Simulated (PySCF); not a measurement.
Here is a job for PySCF.
```python
from pyscf import gto, scf, dft

mol = gto.Mole()
mol.atom = '''
    C     0.17109133   -1.34179267    0.45207404
    C     1.35365749   -0.56831430    0.22308935
    C     1.16085188    0.80755841   -0.40211485
    C    -0.18533439    1.40105423   -0.00005064
    C    -1.31921461    0.47948875   -0.43724979
    C    -1.16504282   -0.90149454    0.18740709
    H     0.29555562   -2.32925430    0.88686916
    H     1.86750313   -0.50014755    1.19979540
    H     2.08202419   -1.17845551   -0.33560283
    H     1.97333324    1.46693591   -0.09877929
    H     1.20639929    0.72366863   -1.48945291
    H    -0.30824180    2.37948195   -0.46038736
    H    -0.21840124    1.53506162    1.08275270
    H    -2.28329493    0.90385803   -0.15908266
    H    -1.31109673    0.39064769   -1.52511811
    H    -1.69390528   -1.67794531   -0.38909618
    H    -1.70592877   -0.97285044    1.14917083
'''
mol.basis = 'sto-3g'
mol.charge = 1
mol.verbose = 4
mol.build()

mf = dft.RKS(mol)
mf.xc = 'b97-1'
mf.kernel()
```

Task: What is the computed number of basis functions (PySCF with B97-1/STO-3G)?

Result: 41

Task: Estimate the nuclear repulsion energy that B97-1/STO-3G returns for this input.

Result: 247.5244 Eh

Task: Give the Mulliken (on the basis functions themselves) charges in atom order at the level B97-1/STO-3G.

Result: C1 0.16, C2 -0.16, C3 -0.14, C4 -0.14, C5 -0.14, C6 -0.16, H7 0.18, H8 0.19, H9 0.18, H10 0.12, H11 0.11, H12 0.12, H13 0.09, H14 0.12, H15 0.11, H16 0.18, H17 0.19

Task: Estimate the total energy that B97-1/STO-3G returns for this input.

Result: -232.1294 Eh

Task: Estimate the HOMO-LUMO gap that B97-1/STO-3G returns for this input.

Result: 4.61 eV

Task: What is the computed HOMO energy (B97-1/STO-3G)?

Result: -12.90 eV
